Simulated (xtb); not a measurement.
xtb input (GFN2-xTB):

```bash
xtb mol.xyz --gfn 2 --sp --chrg -1 --uhf 1
```
mol.xyz:
```
2

Cu    -0.00000000    -0.00000000    -1.68966090
I      0.00000000     0.00000000     0.92453144
```

Output:

```
-----------------------------------------------------------
     |                   =====================                   |
     |                           x T B                           |
     |                   =====================                   |
     |                         S. Grimme                         |
     |          Mulliken Center for Theoretical Chemistry        |
     |                    University of Bonn                     |
      -----------------------------------------------------------

   xtb is free software: you can redistribute it and/or modify it under
   the terms of the GNU Lesser General Public License as published by
   the Free Software Foundation, either version 3 of the License, or
   (at your option) any later version.

   xtb is distributed in the hope that it will be useful,
   but WITHOUT ANY WARRANTY; without even the implied warranty of
   MERCHANTABILITY or FITNESS FOR A PARTICULAR PURPOSE.  See the
   GNU Lesser General Public License for more details.

   Cite this work as:
   * C. Bannwarth, E. Caldeweyher, S. Ehlert, A. Hansen, P. Pracht,
     J. Seibert, S. Spicher, S. Grimme, WIREs Comput. Mol. Sci., 2020, 11,
     e01493. DOI: 10.1002/wcms.1493

   for GFN2-xTB:
   * C. Bannwarth, S. Ehlert and S. Grimme., J. Chem. Theory Comput., 2019,
     15, 1652-1671. DOI: 10.1021/acs.jctc.8b01176
   for GFN1-xTB:
   * S. Grimme, C. Bannwarth, P. Shushkov, J. Chem. Theory Comput., 2017,
     13, 1989-2009. DOI: 10.1021/acs.jctc.7b00118
   for GFN0-xTB:
   * P. Pracht, E. Caldeweyher, S. Ehlert, S. Grimme, ChemRxiv, 2019, preprint.
     DOI: 10.26434/chemrxiv.8326202.v1
   for GFN-FF:
   * S. Spicher and S. Grimme, Angew. Chem. Int. Ed., 2020, 59, 15665-15673.
     DOI: 10.1002/anie.202004239

   for ALPB and GBSA implicit solvation:
   * S. Ehlert, M. Stahn, S. Spicher, S. Grimme, J. Chem. Theory Comput.,
     2021, 17, 4250-4261. DOI: 10.1021/acs.jctc.1c00471

   for ddCOSMO and CPCM-X implicit solvation:
   * M. Stahn, S. Ehlert, S. Grimme, J. Phys. Chem. A,
     2023, XX, XXXX-XXXX. DOI: 10.1021/acs.jpca.3c04382

   for DFT-D4:
   * E. Caldeweyher, C. Bannwarth and S. Grimme, J. Chem. Phys., 2017,
     147, 034112. DOI: 10.1063/1.4993215
   * E. Caldeweyher, S. Ehlert, A. Hansen, H. Neugebauer, S. Spicher,
     C. Bannwarth and S. Grimme, J. Chem. Phys., 2019, 150, 154122.
     DOI: 10.1063/1.5090222
   * E. Caldeweyher, J.-M. Mewes, S. Ehlert and S. Grimme, Phys. Chem. Chem. Phys.
     2020, 22, 8499-8512. DOI: 10.1039/D0CP00502A

   for sTDA-xTB:
   * S. Grimme and C. Bannwarth, J. Chem. Phys., 2016, 145, 054103.
     DOI: 10.1063/1.4959605

   in the mass-spec context:
   * V. Asgeirsson, C. Bauer and S. Grimme, Chem. Sci., 2017, 8, 4879.
[...]
         8        2.0000           -0.1045356              -2.8446
         9        2.0000           -0.1045356              -2.8446
        10        1.0000           -0.0774756              -2.1082 (HOMO)
        11                          0.1058752               2.8810 (LUMO)
        12                          0.1058752               2.8810
        13                          0.2051915               5.5835
        14                          0.2801676               7.6237
        15                          0.2801676               7.6237
       ...                                ...                  ...
        18                          0.7769576              21.1421
      -------------------------------------------------------------
                  HL-Gap            0.1833508 Eh            4.9892 eV
             Fermi-level           -0.0382383 Eh           -1.0405 eV

 SCC (total)                   0 d,  0 h,  0 min,  0.006 sec
 SCC setup                      ...        0 min,  0.000 sec (  2.577%)
 Dispersion                     ...        0 min,  0.000 sec (  1.183%)
 classical contributions        ...        0 min,  0.000 sec (  0.602%)
 integral evaluation            ...        0 min,  0.001 sec ( 15.407%)
 iterations                     ...        0 min,  0.003 sec ( 62.228%)
 molecular gradient             ...        0 min,  0.001 sec ( 14.934%)
 printout                       ...        0 min,  0.000 sec (  2.645%)

         :::::::::::::::::::::::::::::::::::::::::::::::::::::
         ::                     SUMMARY                     ::
         :::::::::::::::::::::::::::::::::::::::::::::::::::::
         :: total energy              -7.857643918346 Eh    ::
         :: gradient norm              0.009790192010 Eh/a0 ::
         :: HOMO-LUMO gap              4.989229419084 eV    ::
         ::.................................................::
         :: SCC energy                -7.859620110297 Eh    ::
         :: -> isotropic ES            0.091069973959 Eh    ::
         :: -> anisotropic ES         -0.002408958126 Eh    ::
         :: -> anisotropic XC         -0.069888135899 Eh    ::
         :: -> dispersion             -0.000933124377 Eh    ::
         :: repulsion energy           0.001976191950 Eh    ::
         :: add. restraining           0.000000000000 Eh    ::
         :: total charge              -0.999999999999 e     ::
         :::::::::::::::::::::::::::::::::::::::::::::::::::::

           -------------------------------------------------
          |                Property Printout                |
           -------------------------------------------------

    * Orbital Energies and Occupations

         #    Occupation            Energy/Eh            Energy/eV
      -------------------------------------------------------------
         1        2.0000           -0.5117888             -13.9265
         2        2.0000           -0.2549209              -6.9368
         3        2.0000           -0.2086813              -5.6785
         4        2.0000           -0.2086813              -5.6785
         5        2.0000           -0.1599551              -4.3526
         6        2.0000           -0.1372996              -3.7361
         7        2.0000           -0.1372996              -3.7361
         8        2.0000           -0.1045356              -2.8446
Note: The following floating-point exceptions are signalling: IEEE_DENORMAL
normal termination of xtb
         9        2.0000           -0.1045356              -2.8446
        10        1.0000           -0.0774756              -2.1082 (HOMO)
        11                          0.1058752               2.8810 (LUMO)
        12                          0.1058752               2.8810
        13                          0.2051915               5.5835
        14                          0.2801676               7.6237
        15                          0.2801676               7.6237
        16                          0.3020490               8.2192
        17                          0.3020490               8.2192
        18                          0.7769576              21.1421
      -------------------------------------------------------------
                  HL-Gap            0.1833508 Eh            4.9892 eV
             Fermi-level           -0.0382383 Eh           -1.0405 eV

     #   Z          covCN         q      C6AA      α(0)
     1  29 Cu       0.833    -0.486   160.394    29.002
     2  53 I        0.833    -0.514   411.672    35.026

 Mol. C6AA /au·bohr⁶  :       1072.490844
 Mol. C8AA /au·bohr⁸  :      94364.264173
 Mol. α(0) /au        :         64.028253

Wiberg/Mayer (AO) data.
largest (>0.10) Wiberg bond orders for each atom

 ---------------------------------------------------------------------------
     #   Z sym  total        # sym  WBO       # sym  WBO       # sym  WBO
 ---------------------------------------------------------------------------
     1  29 Cu   0.855 --     2 I    0.855
     2  53 I    0.855 --     1 Cu   0.855
 ---------------------------------------------------------------------------

Topologies differ in total number of bonds
Writing topology from bond orders to xtbtopo.mol

molecular dipole:
                 x           y           z       tot (Debye)
 q only:        0.000       0.000       0.655
   full:        0.000       0.000       1.532       3.895
molecular quadrupole (traceless):
                xx          xy          yy          xz          yz          zz
 q only:        3.263       0.000       3.263       0.000       0.000      -6.526
  q+dip:       10.241       0.000      10.241      -0.000      -0.000     -20.482
   full:       11.637       0.000      11.637      -0.000      -0.000     -23.273

           -------------------------------------------------
          | TOTAL ENERGY               -7.857643918346 Eh   |
          | GRADIENT NORM               0.009790192010 Eh/α |
          | HOMO-LUMO GAP               4.989229419084 eV   |
           -------------------------------------------------

------------------------------------------------------------------------
------------------------------------------------------------------------
 total:
 SCF:
```
